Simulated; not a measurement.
`CB(S)Br` + NH₃ → `CB(N)S` + HBr  (ligand exchange at a B–Br bond)

Program: an electronic-structure code. Geometries: PBE0-D4/def2-TZVP. ΔE: electronic, gas phase. CCSD(T)/CBS is the MP2 limit (def2-TZVPP, def2-QZVPP) plus CCSD(T) − MP2 in def2-TZVPP, frozen cores. This one scheme is used for every species. DFT in def2-TZVPP. HSE06 is defined as in plane-wave codes. For Br outer-core shells are correlated without core-valence functions, which leaves a few kJ/mol of doubt a bond. Scalar relativity is left out up to krypton. One conformer a species, not always the lowest.

| level | ΔE (kJ/mol) |
| --- | --- |
| BLYP-D4 | -30.5 |
| HSE06-D4 | -27.2 |
| ωB97M-V | -31.1 |
| BLYP | -32.8 |
| r2SCANh | -27.9 |
| LC-ωPBE | -35.2 |
| MP2/def2-SVP | -37.5 |
| SCS-MP2/def2-TZVPP | -25.4 |

Task: What does CCSD(T)/CBS give? (Best estimate.)

Result: Computed: -24.3 kJ/mol. The listed levels differ from it by -6.2, -2.9, -6.8, -8.5, -3.6, -10.9, -13.2, -1.1 kJ/mol.

Task: What do rigid-rotor, harmonic-oscillator terms from PBE0-D4/def2-TZVP frequencies (298.15 K, 1 bar) make of the CCSD(T)/CBS value? (Best estimate.)

Result: Computed: ΔZPE = -4.9 kJ/mol, ΔH = -29.9 kJ/mol, ΔS = -4 J/(mol·K), ΔG = -28.6 kJ/mol. Modes under 50 cm⁻¹ make the entropy rough.

Largest T1 diagnostic among the species: 0.011.

In def2-TZVPP, CCSD(T) changes the Hartree–Fock value by +9.0 kJ/mol (the triples alone add +2.6 kJ/mol) and MP2 changes it by +14.9 kJ/mol. At CCSD(T), def2-SVP lies −17.5 kJ/mol from the extrapolated value and def2-TZVPP −3.2 kJ/mol. From BLYP to BHLYP (50 % exact exchange), in def2-TZVPP and without D4, ΔE moves by −3.9 kJ/mol.

CCSD(T)/CBS has its own doubt, a few kJ/mol and more with outer-core shells, so smaller differences from it don't rank the levels.

Wall times of runs on species here (2 to 10 atoms): LC-wPBE/def2-TZVPP single point (3 runs), 0.55 to 4.2 s each on 2 threads; CCSD(T)/def2-SVP single point (4 runs), 0.45 to 13 s each on 2 threads; CCSD(T)/def2-QZVPP single point (3 runs), 6.5 to 29 s each on 2 threads, plus one NVIDIA H100 GPU for one of the runs; PBE0-D4/def2-TZVP vibrational analysis (4 runs), 3.5 s to 1.9 min each on 2 threads, plus one NVIDIA H100 GPU for one of the runs. The processor was AMD EPYC 7R13 (where recorded). Some hosts and some GPUs were shared with other jobs. The program was a development build.
